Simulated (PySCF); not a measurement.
Members of one series of related molecules.

All values: CAM-B3LYP/def2-SVPD (PySCF) at GFN2-xTB geometries, gas phase, one conformer each. Core orbitals are frozen in the response; Δα² is half the sum of the squared differences of the principal polarisabilities.

Problem. Rank by polarisability anisotropy Δα, highest first.
A. `[OH:1][SiH:2]1[NH:3][SiH2:4][NH:5]1` with H–O1–Si2–N3 48°, O1–Si2–N3–Si4 -125°, Si2–N3–Si4–N5 8°, N3–Si4–N5–Si2 -8°, O1–Si2–N5–Si4 125°
B. `C#C[SiH]1N[SiH2]N1`
C. `[CH3:1][S:2][SiH:3]1[NH:4][SiH2:5][NH:6]1` with C1–S2–Si3–N4 46°
D. `[SiH3:1][NH:2][SiH:3]1[NH:4][SiH2:5][NH:6]1` with Si1–N2–Si3–N4 -49°
E. `[CH3:1][N:2]([CH3:3])[SiH:4]1[NH:5][SiH2:6][NH:7]1` with C1–N2–Si4–N5 -36°, N2–Si4–N5–Si6 129°, Si4–N5–Si6–N7 -8°, N5–Si6–N7–Si4 8°, N2–Si4–N7–Si6 -119°
F. `[CH2:1]=[C:2]([CH3:3])[SiH:4]1[NH:5][SiH2:6][NH:7]1` with C1–C2–Si4–N5 -130°

Solution. F (5.93 Å³), B (5.23 Å³), E (4.18 Å³), C (3.91 Å³), D (3.13 Å³), A (2.27 Å³).

Problem. Rank by HOMO–LUMO gap, highest first.
A. `O=C(O)[SiH]1N[SiH2]N1`
B. `S[SiH]1N[SiH2]N1`
C. `C(O[SiH]1N[SiH2]N1)(C)=O`
D. `[SiH3]N[SiH]1N[SiH2]N1`
E. `CN(C)[SiH]1N[SiH2]N1`

Solution. C (9.32 eV), D (9.17 eV), B (9.02 eV), E (8.69 eV), A (8.47 eV).

All values together:

```csv
SMILES,formula,μ (D),HOMO (eV),LUMO (eV),α (Å³),Δα (Å³),electrons,α per electron (Å³)
CC(=O)O[SiH]1N[SiH2]N1,C2H8N2O2Si2,1.71,-8.61,0.71,13.10,4.07,78,0.168
CN(C)[SiH]1N[SiH2]N1,C2H11N3Si2,0.57,-7.75,0.94,13.89,4.18,72,0.193
COC(=O)[SiH]1N[SiH2]N1,C2H8N2O2Si2,2.17,-8.60,-0.09,13.54,4.23,78,0.174
C#C[SiH]1N[SiH2]N1,C2H6N2Si2,0.40,-8.42,0.23,12.14,5.23,60,0.202
O[SiH]1N[SiH2]N1,H6N2OSi2,1.16,-8.51,0.86,9.51,2.27,56,0.170
[SiH3]N([SiH3])[SiH]1N[SiH2]N1,H11N3Si4,0.41,-8.51,0.60,17.28,4.00,88,0.196
CS[SiH]1N[SiH2]N1,CH8N2SSi2,1.88,-8.08,0.60,13.92,3.91,72,0.193
C=C(C)[SiH]1N[SiH2]N1,C3H10N2Si2,0.31,-8.33,0.45,14.44,5.93,70,0.206
ClC(Cl)(Cl)[SiH]1N[SiH2]N1,CH5Cl3N2Si2,2.45,-8.85,0.26,16.68,3.31,104,0.160
[SiH3]N[SiH]1N[SiH2]N1,H9N3Si3,0.60,-8.29,0.88,13.81,3.13,72,0.192
O=C(O)[SiH]1N[SiH2]N1,CH6N2O2Si2,2.09,-8.69,-0.22,11.78,4.08,70,0.168
S[SiH]1N[SiH2]N1,H6N2SSi2,1.77,-8.41,0.60,12.21,3.96,64,0.191
```

Conformers: `[CH3:1][C:2](=[O:3])[O:4][SiH:5]1[NH:6][SiH2:7][NH:8]1` with C1–C2–O4–Si5 -179°, C2–O4–Si5–N6 171°, O4–Si5–N6–Si7 -125°, Si5–N6–Si7–N8 9°, N6–Si7–N8–Si5 -9°, O4–Si5–N8–Si7 117°; `[CH3:1][N:2]([CH3:3])[SiH:4]1[NH:5][SiH2:6][NH:7]1` with C1–N2–Si4–N5 -36°, N2–Si4–N5–Si6 129°, Si4–N5–Si6–N7 -8°, N5–Si6–N7–Si4 8°, N2–Si4–N7–Si6 -119°; `[CH3:1][O:2][C:3](=[O:4])[SiH:5]1[NH:6][SiH2:7][NH:8]1` with C1–O2–C3–O4 0°, O2–C3–Si5–N6 -49°; `[OH:1][SiH:2]1[NH:3][SiH2:4][NH:5]1` with H–O1–Si2–N3 48°, O1–Si2–N3–Si4 -125°, Si2–N3–Si4–N5 8°, N3–Si4–N5–Si2 -8°, O1–Si2–N5–Si4 125°; `[SiH3:1][N:2]([SiH3:3])[SiH:4]1[NH:5][SiH2:6][NH:7]1` with Si1–N2–Si4–N5 -94°; `[CH3:1][S:2][SiH:3]1[NH:4][SiH2:5][NH:6]1` with C1–S2–Si3–N4 46°; `[CH2:1]=[C:2]([CH3:3])[SiH:4]1[NH:5][SiH2:6][NH:7]1` with C1–C2–Si4–N5 -130°; `[SiH3:1][NH:2][SiH:3]1[NH:4][SiH2:5][NH:6]1` with Si1–N2–Si3–N4 -49°; `[O:1]=[C:2]([OH:3])[SiH:4]1[NH:5][SiH2:6][NH:7]1` with O1–C2–O3–H 0°, O1–C2–Si4–N5 133°; `[SH:1][SiH:2]1[NH:3][SiH2:4][NH:5]1` with H–S1–Si2–N3 47°.

Problem. How closely does the mean polarisability follow the number of electrons in this set?

Solution. The correlation coefficient is 0.86; α per electron runs from 0.160 to 0.206 Å³.

Time and hardware: 12 timed runs behind this (TDDFT CAM-B3LYP/def2-SVPD; inputs of 11 to 18 atoms) took 28 s to 3.6 min of wall time each (median 59 s), on one thread of various Arm Neoverse and Intel Xeon processors (where recorded). Some hosts were shared, so the times are rough.
